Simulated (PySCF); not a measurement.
A geometry optimisation, step by step.

ZrCp2Cl2, C10H10Cl2Zr (singlet state).
Bonds: Zr1–C2, Zr1–C3, Zr1–C4, Zr1–C5, Zr1–C6, Zr1–C12, Zr1–C13, Zr1–C14, Zr1–C15, Zr1–C16, Zr1–Cl22, Zr1–Cl23, C2–C3, C2–C6, C3–C4, C4–C5, C5–C6, C12–C13, C12–C16, C13–C14, C14–C15, C15–C16. Hydrogens: H7 on C2; H8 on C3; H9 on C4; H10 on C5; H11 on C6; H17 on C12; H18 on C13; H19 on C14; H20 on C15; H21 on C16.

Method: PySCF 2.14.0, PBE0-D3(BJ)/def2-SVP geometry optimisation, gas phase, def2 core potentials past Kr; density fitting, grid level 1; the optimiser is geomeTRIC in internal coordinates, started from a GFN2-xTB structure with every atom displaced at random (about 0.03 Å). 9 of its 14 geometries are shown. The frame can shift and turn from step to step; on so coarse a grid that alone can change the energy by a few meV, and forces under 0.02 eV/Å are noise.

Step 0: E = -36827.9355 eV, largest atomic force 6.692 eV/Å
```
atom  x, y, z in Å  |  force x, y, z in eV/Å
Zr1     0.755   -0.078    0.013   -2.949   1.837  -0.467
C2     -1.335    0.174    1.442    1.200   0.666   0.984
C3     -0.464    1.175    1.841    3.869  -0.049   1.837
C4      0.820    0.535    2.421   -6.013  -1.982  -2.166
C5      0.500   -0.882    2.309    1.617   1.663   1.883
C6     -0.753   -1.064    1.705   -0.203  -1.830   0.335
H7     -2.306    0.356    1.121   -1.866   0.195  -0.993
H8     -0.541    2.268    1.869   -0.423  -0.210  -0.438
H9      1.547    1.030    2.985    1.525   0.723   0.530
H10     1.140   -1.637    2.790   -0.259  -0.044  -0.578
H11    -1.260   -2.048    1.632    0.377   0.554  -0.278
C12    -1.155   -0.616   -1.509   -2.983   2.211   0.708
C13    -0.074   -1.133   -2.105    2.828  -2.288  -1.084
C14     0.798   -0.082   -2.443    2.804  -1.744  -2.152
C15     0.165    1.085   -2.162   -1.032   3.971  -0.136
C16    -1.067    0.837   -1.553   -0.210  -1.980  -0.065
H17    -2.054   -1.147   -1.268   -0.459  -0.431   0.531
H18     0.171   -2.196   -2.249   -0.195   0.335   0.100
H19     1.790   -0.203   -2.976   -1.169   0.198   0.801
H20     0.442    2.133   -2.413    0.380  -0.852   0.233
H21    -1.905    1.503   -1.382    0.183   0.300   0.387
Cl22    2.318    1.630   -0.014    0.955   1.284   0.017
Cl23    2.325   -1.651   -0.075    2.025  -2.527   0.010
```

Step 2: E = -36829.4054 eV, largest atomic force 0.773 eV/Å
```
atom  x, y, z in Å  |  force x, y, z in eV/Å
Zr1     0.732   -0.070    0.014   -0.203   0.398  -0.420
C2     -1.362    0.204    1.449   -0.150  -0.067  -0.037
C3     -0.439    1.182    1.861    0.223   0.207   0.045
C4      0.683    0.527    2.422   -0.029   0.004   0.773
C5      0.450   -0.859    2.372    0.062   0.021   0.176
C6     -0.797   -1.070    1.726    0.050   0.065   0.190
H7     -2.352    0.394    1.026    0.221  -0.067  -0.052
H8     -0.515    2.267    1.818   -0.237   0.021  -0.205
H9      1.500    1.043    2.931    0.112  -0.175  -0.301
H10     1.109   -1.619    2.783    0.043  -0.113  -0.155
H11    -1.270   -2.039    1.575   -0.010  -0.019  -0.145
C12    -1.184   -0.601   -1.522    0.010   0.050  -0.251
C13    -0.038   -1.162   -2.124    0.292   0.100   0.103
C14     0.829   -0.101   -2.500   -0.260  -0.015  -0.136
C15     0.184    1.120   -2.192   -0.212  -0.123   0.159
C16    -1.043    0.818   -1.558   -0.117  -0.322  -0.259
H17    -2.075   -1.140   -1.196    0.135  -0.028   0.137
H18     0.203   -2.219   -2.232   -0.099  -0.039   0.010
H19     1.801   -0.219   -2.970    0.130   0.027   0.017
H20     0.537    2.129   -2.383    0.228  -0.004   0.026
H21    -1.831    1.519   -1.284    0.189   0.114   0.177
Cl22    2.357    1.726    0.002   -0.131  -0.049   0.058
Cl23    2.378   -1.840   -0.038   -0.248   0.015   0.089
```

Step 3: E = -36829.5113 eV, largest atomic force 0.470 eV/Å
```
atom  x, y, z in Å  |  force x, y, z in eV/Å
Zr1     0.712   -0.062    0.014   -0.149   0.224  -0.149
C2     -1.370    0.214    1.425    0.205  -0.135   0.073
C3     -0.448    1.199    1.849   -0.210  -0.028  -0.084
C4      0.648    0.540    2.457    0.253   0.121   0.299
C5      0.428   -0.845    2.392   -0.228  -0.168  -0.082
C6     -0.813   -1.060    1.725    0.125   0.216   0.091
H7     -2.332    0.391    0.943    0.080   0.008   0.041
H8     -0.546    2.279    1.739   -0.056  -0.018  -0.013
H9      1.513    1.038    2.896   -0.010  -0.081  -0.106
H10     1.103   -1.621    2.747    0.007  -0.002  -0.001
H11    -1.270   -2.029    1.524   -0.004  -0.014  -0.025
C12    -1.180   -0.600   -1.525    0.216  -0.385  -0.159
C13    -0.024   -1.171   -2.116   -0.151   0.134   0.107
C14     0.830   -0.112   -2.508   -0.007   0.139   0.019
C15     0.194    1.114   -2.181    0.119  -0.319  -0.035
C16    -1.033    0.808   -1.557   -0.105   0.258  -0.126
H17    -2.045   -1.145   -1.149    0.031  -0.026   0.037
H18     0.208   -2.230   -2.208   -0.072  -0.022  -0.026
H19     1.817   -0.227   -2.954    0.006   0.033   0.013
H20     0.604    2.109   -2.340    0.013   0.011   0.003
H21    -1.774    1.533   -1.219    0.054   0.011   0.044
Cl22    2.318    1.736    0.019    0.019   0.033   0.048
Cl23    2.316   -1.868    0.006   -0.136   0.009   0.030
```

Step 5: E = -36829.5348 eV, largest atomic force 0.316 eV/Å
```
atom  x, y, z in Å  |  force x, y, z in eV/Å
Zr1     0.701   -0.053    0.011   -0.189   0.252  -0.024
C2     -1.363    0.214    1.436    0.020  -0.011  -0.027
C3     -0.451    1.204    1.861    0.018  -0.014   0.009
C4      0.650    0.548    2.476    0.021  -0.022  -0.044
C5      0.426   -0.839    2.405    0.049  -0.037  -0.018
C6     -0.808   -1.054    1.737    0.028  -0.050   0.002
H7     -2.320    0.390    0.950   -0.023   0.020   0.010
H8     -0.567    2.280    1.739    0.001   0.003   0.023
H9      1.535    1.036    2.879    0.008   0.008   0.015
H10     1.107   -1.617    2.746   -0.005   0.013   0.023
H11    -1.259   -2.023    1.524   -0.005   0.002   0.010
C12    -1.179   -0.609   -1.541    0.007   0.005   0.010
C13    -0.026   -1.172   -2.127    0.012  -0.053   0.009
C14     0.831   -0.115   -2.516    0.109  -0.052   0.033
C15     0.197    1.105   -2.191    0.038   0.005  -0.017
C16    -1.038    0.808   -1.575    0.016  -0.014   0.004
H17    -2.032   -1.162   -1.149   -0.010   0.002  -0.004
H18     0.193   -2.235   -2.224   -0.022   0.001  -0.013
H19     1.823   -0.225   -2.952   -0.009   0.005  -0.009
H20     0.620    2.096   -2.344   -0.035   0.011   0.000
H21    -1.760    1.541   -1.218   -0.013  -0.014   0.003
Cl22    2.306    1.749    0.031    0.006  -0.006   0.006
Cl23    2.271   -1.878    0.021   -0.024  -0.054  -0.002
```

Step 6: E = -36829.5383 eV, largest atomic force 0.286 eV/Å
```
atom  x, y, z in Å  |  force x, y, z in eV/Å
Zr1     0.697   -0.049    0.009   -0.176   0.225  -0.003
C2     -1.358    0.215    1.441   -0.025  -0.002  -0.025
C3     -0.448    1.205    1.865    0.061  -0.002   0.018
C4      0.658    0.551    2.475   -0.016  -0.054  -0.056
C5      0.433   -0.838    2.406    0.090   0.015  -0.003
C6     -0.802   -1.053    1.741    0.000  -0.068  -0.010
H7     -2.318    0.392    0.961   -0.018   0.008   0.004
H8     -0.568    2.282    1.749    0.007   0.002   0.011
H9      1.546    1.037    2.873    0.003   0.016   0.025
H10     1.115   -1.613    2.747   -0.006   0.003   0.010
H11    -1.253   -2.022    1.530   -0.006   0.006   0.007
C12    -1.181   -0.611   -1.543   -0.048   0.059   0.033
C13    -0.029   -1.174   -2.129    0.072  -0.066  -0.017
C14     0.829   -0.116   -2.517    0.085  -0.077   0.020
C15     0.194    1.102   -2.196    0.001   0.054   0.002
C16    -1.042    0.807   -1.579    0.036  -0.053   0.019
H17    -2.032   -1.166   -1.150   -0.010   0.010  -0.009
H18     0.185   -2.237   -2.230   -0.004   0.002  -0.001
H19     1.821   -0.225   -2.954   -0.007  -0.006  -0.011
H20     0.613    2.095   -2.350   -0.023   0.004   0.002
H21    -1.764    1.539   -1.221   -0.017  -0.008  -0.004
Cl22    2.303    1.753    0.030    0.005  -0.012  -0.007
Cl23    2.257   -1.883    0.019   -0.002  -0.057  -0.006
```

Step 8: E = -36829.5451 eV, largest atomic force 0.102 eV/Å
```
atom  x, y, z in Å  |  force x, y, z in eV/Å
Zr1     0.687   -0.036    0.001   -0.065   0.075   0.026
C2     -1.344    0.219    1.457   -0.029  -0.008   0.021
C3     -0.431    1.211    1.874    0.028   0.004   0.012
C4      0.683    0.557    2.467   -0.001  -0.038  -0.019
C5      0.460   -0.831    2.401    0.048   0.035   0.010
C6     -0.782   -1.049    1.751   -0.018  -0.010  -0.006
H7     -2.315    0.399    0.998    0.006  -0.014  -0.009
H8     -0.557    2.288    1.771    0.010   0.000  -0.014
H9      1.575    1.044    2.857   -0.011   0.013   0.016
H10     1.148   -1.602    2.741   -0.008  -0.015  -0.018
H11    -1.235   -2.019    1.549   -0.004   0.004  -0.005
C12    -1.192   -0.616   -1.540   -0.030   0.020   0.016
C13    -0.041   -1.181   -2.127    0.041  -0.014  -0.026
C14     0.818   -0.125   -2.519    0.001  -0.009  -0.009
C15     0.179    1.096   -2.205   -0.025   0.020   0.006
C16    -1.054    0.801   -1.583    0.016  -0.028   0.020
H17    -2.042   -1.169   -1.144   -0.006   0.012  -0.006
H18     0.167   -2.244   -2.232    0.019   0.002   0.018
H19     1.807   -0.232   -2.962   -0.001  -0.015  -0.002
H20     0.588    2.092   -2.368    0.013  -0.007   0.001
H21    -1.778    1.531   -1.225   -0.007   0.005  -0.014
Cl22    2.299    1.760    0.011    0.011  -0.016  -0.014
Cl23    2.218   -1.904    0.006    0.011  -0.016  -0.006
```

Step 10: E = -36829.5464 eV, largest atomic force 0.034 eV/Å
```
atom  x, y, z in Å  |  force x, y, z in eV/Å
Zr1     0.682   -0.033   -0.001   -0.007   0.004   0.011
C2     -1.338    0.225    1.467    0.008   0.002   0.015
C3     -0.418    1.215    1.877   -0.025  -0.004   0.005
C4      0.697    0.558    2.463    0.022   0.005   0.000
C5      0.473   -0.829    2.397   -0.013  -0.012   0.004
C6     -0.776   -1.044    1.757    0.004   0.011   0.006
H7     -2.311    0.406    1.013    0.005  -0.002  -0.007
H8     -0.540    2.292    1.772    0.004   0.001  -0.005
H9      1.589    1.046    2.853   -0.003   0.000  -0.003
H10     1.160   -1.604    2.729   -0.002  -0.005  -0.007
H11    -1.233   -2.013    1.556    0.001   0.000  -0.003
C12    -1.201   -0.614   -1.535    0.024  -0.023  -0.008
C13    -0.051   -1.184   -2.122   -0.029   0.010  -0.003
C14     0.808   -0.131   -2.521   -0.003   0.025  -0.006
C15     0.173    1.094   -2.209   -0.003  -0.021  -0.010
C16    -1.059    0.802   -1.583   -0.008   0.012   0.005
H17    -2.055   -1.161   -1.137   -0.001   0.001   0.002
H18     0.159   -2.248   -2.218    0.005   0.000   0.007
H19     1.795   -0.244   -2.967    0.002  -0.005   0.005
H20     0.584    2.087   -2.376    0.009  -0.002  -0.001
H21    -1.784    1.534   -1.229    0.003   0.004  -0.005
Cl22    2.305    1.752   -0.005    0.006  -0.009   0.000
Cl23    2.201   -1.916   -0.002   -0.001   0.009  -0.002
```

Step 11: E = -36829.5464 eV, largest atomic force 0.024 eV/Å
```
atom  x, y, z in Å  |  force x, y, z in eV/Å
Zr1     0.681   -0.034   -0.001   -0.004  -0.003   0.003
C2     -1.337    0.228    1.470    0.009   0.005   0.003
C3     -0.413    1.216    1.878   -0.018  -0.004   0.002
C4      0.701    0.557    2.463    0.013   0.009   0.001
C5      0.473   -0.830    2.396   -0.016  -0.014   0.000
C6     -0.777   -1.042    1.758    0.007   0.004   0.005
H7     -2.309    0.410    1.014    0.002   0.003  -0.003
H8     -0.533    2.294    1.771    0.002   0.001   0.000
H9      1.593    1.044    2.852    0.001  -0.003  -0.004
H10     1.159   -1.607    2.726    0.001   0.001   0.000
H11    -1.236   -2.009    1.557    0.002  -0.001  -0.001
C12    -1.204   -0.611   -1.534    0.017  -0.013  -0.005
C13    -0.056   -1.184   -2.121   -0.023   0.005   0.001
C14     0.805   -0.133   -2.521    0.003   0.011  -0.002
C15     0.173    1.093   -2.210    0.003  -0.013  -0.008
C16    -1.060    0.804   -1.583   -0.004   0.010   0.001
H17    -2.059   -1.156   -1.136    0.001  -0.001   0.002
H18     0.154   -2.248   -2.214   -0.001   0.000   0.001
H19     1.792   -0.249   -2.967    0.002   0.000   0.004
H20     0.587    2.085   -2.378    0.002   0.000  -0.001
H21    -1.783    1.539   -1.231    0.003   0.002  -0.001
Cl22    2.311    1.745   -0.008    0.002  -0.004   0.003
Cl23    2.195   -1.921   -0.004   -0.001   0.006  -0.001
```

Step 13: E = -36829.5463 eV, largest atomic force under 0.02 eV/Å
```
atom  x, y, z in Å  |  force x, y, z in eV/Å
Zr1     0.681   -0.035   -0.001   -0.007  -0.001   0.001
C2     -1.337    0.230    1.470    0.003   0.003  -0.001
C3     -0.412    1.216    1.878   -0.007  -0.003   0.003
C4      0.702    0.556    2.463    0.005   0.004   0.000
C5      0.472   -0.830    2.396   -0.008  -0.007   0.000
C6     -0.778   -1.041    1.759    0.003   0.000   0.002
H7     -2.308    0.412    1.014    0.000   0.003  -0.001
H8     -0.530    2.294    1.771    0.001   0.001   0.001
H9      1.595    1.042    2.852    0.002  -0.002  -0.003
H10     1.157   -1.609    2.725    0.001   0.001   0.001
H11    -1.238   -2.008    1.557    0.001   0.000   0.000
C12    -1.205   -0.610   -1.534    0.005  -0.002  -0.001
C13    -0.058   -1.184   -2.121   -0.009   0.001  -0.001
C14     0.805   -0.133   -2.521    0.004   0.001  -0.001
C15     0.174    1.093   -2.210    0.001  -0.005  -0.004
C16    -1.059    0.806   -1.583    0.000   0.004   0.000
H17    -2.060   -1.154   -1.135    0.001  -0.001   0.002
H18     0.152   -2.248   -2.213   -0.002   0.000   0.000
H19     1.791   -0.251   -2.966    0.001   0.000   0.003
H20     0.590    2.084   -2.378    0.000   0.000   0.000
H21    -1.782    1.541   -1.232    0.002   0.001   0.000
Cl22    2.313    1.742   -0.007    0.001  -0.002   0.002
Cl23    2.193   -1.923   -0.004    0.001   0.003  -0.001
```

**Question.** Summarise the path.

**Answer.** The energy falls by 155.42 kJ/mol from step 0 to step 13; nine tenths of that is first reached at step 2. It never rises by more than 0.2 meV. The largest force goes from 6.692 to under 0.02 eV/Å. Among the bonds Zr1–Cl23 changes most, from 2.224 to 2.419 Å; the atoms move by 0.109 Å rms after alignment.

**Question.** Follow the three bonds and two angles with the largest change from start to end.

**Answer.** 
```json
{"step": "0", "E above end (kJ/mol)": "155.42", "largest force (eV/Å)": "6.692", "Zr1–Cl23 (Å)": "2.224", "C3–C4 (Å)": "1.548", "Zr1–Cl22 (Å)": "2.316", "Zr1–C4–H9 (°)": "131.1", "Zr1–C16–H21 (°)": "132.1"}
{"step": "1", "E above end (kJ/mol)": "30.07", "largest force (eV/Å)": "1.675", "Zr1–Cl23 (Å)": "2.410", "C3–C4 (Å)": "1.445", "Zr1–Cl22 (Å)": "2.432", "Zr1–C4–H9 (°)": "126.6", "Zr1–C16–H21 (°)": "128.3"}
{"step": "2", "E above end (kJ/mol)": "13.60", "largest force (eV/Å)": "0.773", "Zr1–Cl23 (Å)": "2.417", "C3–C4 (Å)": "1.415", "Zr1–Cl22 (Å)": "2.422", "Zr1–C4–H9 (°)": "123.4", "Zr1–C16–H21 (°)": "125.2"}
{"step": "3", "E above end (kJ/mol)": "3.38", "largest force (eV/Å)": "0.470", "Zr1–Cl23 (Å)": "2.416", "C3–C4 (Å)": "1.416", "Zr1–Cl22 (Å)": "2.411", "Zr1–C4–H9 (°)": "118.7", "Zr1–C16–H21 (°)": "120.7"}
{"step": "4", "E above end (kJ/mol)": "1.74", "largest force (eV/Å)": "0.304", "Zr1–Cl23 (Å)": "2.411", "C3–C4 (Å)": "1.419", "Zr1–Cl22 (Å)": "2.413", "Zr1–C4–H9 (°)": "117.3", "Zr1–C16–H21 (°)": "119.4"}
{"step": "5", "E above end (kJ/mol)": "1.12", "largest force (eV/Å)": "0.316", "Zr1–Cl23 (Å)": "2.407", "C3–C4 (Å)": "1.421", "Zr1–Cl22 (Å)": "2.414", "Zr1–C4–H9 (°)": "116.8", "Zr1–C16–H21 (°)": "118.9"}
{"step": "6", "E above end (kJ/mol)": "0.77", "largest force (eV/Å)": "0.286", "Zr1–Cl23 (Å)": "2.407", "C3–C4 (Å)": "1.422", "Zr1–Cl22 (Å)": "2.414", "Zr1–C4–H9 (°)": "116.6", "Zr1–C16–H21 (°)": "118.7"}
{"step": "7", "E above end (kJ/mol)": "0.35", "largest force (eV/Å)": "0.194", "Zr1–Cl23 (Å)": "2.410", "C3–C4 (Å)": "1.422", "Zr1–Cl22 (Å)": "2.414", "Zr1–C4–H9 (°)": "116.6", "Zr1–C16–H21 (°)": "118.6"}
{"step": "8", "E above end (kJ/mol)": "0.12", "largest force (eV/Å)": "0.102", "Zr1–Cl23 (Å)": "2.414", "C3–C4 (Å)": "1.421", "Zr1–Cl22 (Å)": "2.414", "Zr1–C4–H9 (°)": "116.8", "Zr1–C16–H21 (°)": "118.6"}
{"step": "9", "E above end (kJ/mol)": "0.02", "largest force (eV/Å)": "0.040", "Zr1–Cl23 (Å)": "2.418", "C3–C4 (Å)": "1.420", "Zr1–Cl22 (Å)": "2.413", "Zr1–C4–H9 (°)": "117.1", "Zr1–C16–H21 (°)": "118.8"}
{"step": "10", "E above end (kJ/mol)": "-0.01", "largest force (eV/Å)": "0.034", "Zr1–Cl23 (Å)": "2.419", "C3–C4 (Å)": "1.420", "Zr1–Cl22 (Å)": "2.413", "Zr1–C4–H9 (°)": "117.2", "Zr1–C16–H21 (°)": "118.9"}
{"step": "11", "E above end (kJ/mol)": "-0.01", "largest force (eV/Å)": "0.024", "Zr1–Cl23 (Å)": "2.420", "C3–C4 (Å)": "1.421", "Zr1–Cl22 (Å)": "2.412", "Zr1–C4–H9 (°)": "117.3", "Zr1–C16–H21 (°)": "119.0"}
{"step": "12", "E above end (kJ/mol)": "0.01", "largest force (eV/Å)": "under 0.02", "Zr1–Cl23 (Å)": "2.419", "C3–C4 (Å)": "1.421", "Zr1–Cl22 (Å)": "2.412", "Zr1–C4–H9 (°)": "117.3", "Zr1–C16–H21 (°)": "119.0"}
{"step": "13", "E above end (kJ/mol)": "0.00", "largest force (eV/Å)": "under 0.02", "Zr1–Cl23 (Å)": "2.419", "C3–C4 (Å)": "1.421", "Zr1–Cl22 (Å)": "2.412", "Zr1–C4–H9 (°)": "117.3", "Zr1–C16–H21 (°)": "119.0"}
```

The cost below is that of the whole optimisation. The run took 10 min of wall time on AMD EPYC 9R14, one thread (shared host), and the process peaked at 1.8 GiB of memory.
